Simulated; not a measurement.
Reactions of C$_{3}$H$_{4}$F$_{4}$ (`FCCC(F)(F)F`).

Computed with an electronic-structure code on PBE0-D4/def2-TZVP structures; ΔE is electronic, products minus reactants. CCSD(T)/CBS is the MP2 limit (def2-TZVPP, def2-QZVPP) plus CCSD(T) − MP2 in def2-TZVPP, frozen cores. This one scheme is used for every species. DFT in def2-TZVPP. Open shells (•) are unrestricted, without spin–orbit coupling. For Ti outer-core shells are correlated without core-valence functions, which leaves a few kJ/mol of doubt a bond. Scalar relativity is left out up to krypton. One conformer a species, not always the lowest.

```json
{"reaction": "`FCCC(F)(F)F` → `FCC(F)(F)CF`", "PBE-D4 (eV)": "0.62", "ωB97X-V (eV)": "0.61"}
{"reaction": "`FCCC(F)(F)F` + H₂ → `CCC(F)(F)F` + H–F", "PBE-D4 (eV)": "-1.05", "ωB97X-V (eV)": "-1.04"}
{"reaction": "`FCCC(F)(F)F` + `C[SiH2]O` → `C[SiH2]OC(F)(F)F` + `CCF`", "PBE-D4 (eV)": "-0.05", "ωB97X-V (eV)": "-0.06"}
{"reaction": "`FCCC(F)(F)F` + `C[SiH2]O` → `C[SiH2]OCF` + `CC(F)(F)F`", "PBE-D4 (eV)": "0.03", "ωB97X-V (eV)": "0.03"}
{"reaction": "`FCCC(F)(F)F` → `FCCF` + `F[C]F`", "PBE-D4 (eV)": "3.29", "ωB97X-V (eV)": "3.34"}
{"reaction": "`FCCC(F)(F)F` + `[OH][Ti]([Cl])([Cl])[Cl]` → `FC(F)(F)C[O][Ti]([Cl])([Cl])[Cl]` + fluoromethane", "PBE-D4 (eV)": "0.49", "ωB97X-V (eV)": "0.53"}
{"reaction": "`FCCC(F)(F)F` → `FCC(F)(F)F` + `[CH2]` (triplet)", "PBE-D4 (eV)": "4.75", "ωB97X-V (eV)": "4.83"}
{"reaction": "`FCCC(F)(F)F` → `CC(F)C(F)(F)F`", "PBE-D4 (eV)": "-0.02", "ωB97X-V (eV)": "-0.02"}
{"reaction": "`FCCC(F)(F)F` → `[CH2]C(F)(F)F`• + `[CH2]F`•", "PBE-D4 (eV)": "4.17", "ωB97X-V (eV)": "4.33"}
{"reaction": "`FCCC(F)(F)F` + `NBO` → `NBOCCF` + trifluoromethane", "PBE-D4 (eV)": "0.62", "ωB97X-V (eV)": "0.66"}
```

(1) Give the CCSD(T)/CBS values in the same order. (An estimate is asked.)

Largest T1 diagnostic: 0.024, for `[OH][Ti]([Cl])([Cl])[Cl]`.

Answers

(1) Computed: 0.61, -1.19, 0.02, 0.10, 3.29, 0.52, 4.72, -0.02, 4.35, 0.69 eV.

Wall-clock times of runs on species here (2 to 13 atoms): PBE-D4/def2-TZVPP single point (23 runs), 0.1 to 7 s each on 2 to 4 threads, plus one NVIDIA H100 GPU for 2 of the runs; PBE0-D4/def2-TZVP vibrational analysis (21 runs), 0.15 s to 3.6 min each on 2 to 4 threads, plus one NVIDIA H100 GPU for 2 of the runs. They ran on various AMD EPYC, Arm Neoverse and Intel Xeon processors (where recorded). Some hosts and some GPUs were shared, and the program was a development build.
